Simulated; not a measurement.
The neptunium ion Np30+, configuration [Kr] 4d10 4f14 5s2 5p1.

All-electron calculation, scalar-relativistic Kohn-Sham, PBE, spin-polarised, spherical densities, point nucleus; open shells are filled with parallel spins first (spin-orbit coupling, left out, can overturn this in heavy ions). Program: a radial shooting solver on a logarithmic mesh with Libxc functionals.

Energy parts (Ry):
| part | energy |
|---|---|
| total | -56742.1396 |
| kinetic | 67276.4491 |
| electron-nucleus | -140044.9107 |
| Hartree | 16922.4489 |
| exchange-correlation | -896.1269 |

Orbitals (lengths in bohr, moments of r in powers of bohr; r(90%) holds 90 % of the orbital's charge):
| orbital | occ. | eigenvalue (Ry) | <r^2> | <r> | <r^4> | r(90%) |
|---|---|---|---|---|---|---|
| 1s up | 1 | -8827.468 | 0.0002532 | 0.01341 | 1.840e-07 | 0.0249 |
| 1s down | 1 | -8827.442 | 0.0002532 | 0.01341 | 1.840e-07 | 0.0249 |
| 2s up | 1 | -1708.674 | 0.003778 | 0.05632 | 0.00002506 | 0.0880 |
| 2s down | 1 | -1708.660 | 0.003778 | 0.05632 | 0.00002506 | 0.0880 |
| 2p up | 3 | -1423.997 | 0.003402 | 0.05267 | 0.00002312 | 0.0862 |
| 2p down | 3 | -1423.976 | 0.003402 | 0.05267 | 0.00002312 | 0.0862 |
| 3s up | 1 | -478.6574 | 0.02415 | 0.1452 | 0.0008796 | 0.213 |
| 3s down | 1 | -478.6411 | 0.02415 | 0.1452 | 0.0008796 | 0.213 |
| 3p up | 3 | -399.8195 | 0.02602 | 0.1497 | 0.001058 | 0.224 |
| 3p down | 3 | -399.8016 | 0.02602 | 0.1497 | 0.001058 | 0.224 |
| 3d up | 5 | -333.0902 | 0.02165 | 0.1362 | 0.0008151 | 0.211 |
| 3d down | 5 | -333.0727 | 0.02165 | 0.1362 | 0.0008150 | 0.211 |
| 4s up | 1 | -166.7291 | 0.1098 | 0.3122 | 0.01716 | 0.446 |
| 4s down | 1 | -166.6978 | 0.1098 | 0.3121 | 0.01715 | 0.446 |
| 4p up | 3 | -140.7377 | 0.1277 | 0.3356 | 0.02354 | 0.483 |
| 4p down | 3 | -140.7022 | 0.1276 | 0.3355 | 0.02350 | 0.483 |
| 4d up | 5 | -115.1924 | 0.1369 | 0.3455 | 0.02833 | 0.509 |
| 4d down | 5 | -115.1511 | 0.1367 | 0.3453 | 0.02825 | 0.508 |
| 4f up | 7 | -88.42716 | 0.1298 | 0.3349 | 0.02853 | 0.513 |
| 4f down | 7 | -88.38400 | 0.1295 | 0.3346 | 0.02838 | 0.512 |
| 5s up | 1 | -78.43887 | 0.4042 | 0.6026 | 0.2211 | 0.839 |
| 5s down | 1 | -78.23869 | 0.4039 | 0.6023 | 0.2209 | 0.839 |
| 5p up | 1 | -68.97993 | 0.4762 | 0.6532 | 0.3080 | 0.913 |
| 5p down | 0 | -68.77121 | 0.4763 | 0.6532 | 0.3083 | 0.913 |
| 5d up | 0 | -58.91846 | 0.5529 | 0.7016 | 0.4216 | 0.990 |
| 5d down | 0 | -58.71525 | 0.5534 | 0.7019 | 0.4223 | 0.991 |
| 6s up | 0 | -46.25391 | 1.103 | 0.9964 | 1.604 | 1.37 |
| 6s down | 0 | -46.10683 | 1.103 | 0.9962 | 1.605 | 1.37 |

The highest occupied level is 5p up at -938.52 eV. For comparison, the ionisation energy in NIST's Atomic Spectra Database is 1020 eV (theoretical). In exact Kohn-Sham theory the highest level is minus the ionisation energy; the functional's error, spin-orbit coupling or QED terms that a run lacks, the filling of open shells and the uncertainty of a tabulated value can all part the two. The density falls to 0.001 e/bohr^3 at r = 1.36 bohr. Summed over all electrons, <r^2> = 5.903 bohr^2, which gives a Langevin (diamagnetic) susceptibility term of -4.68 x 10^-6 cm^3/mol.

Run time: the calculation behind this needed 0.29 s of wall time on one thread (processor not recorded).
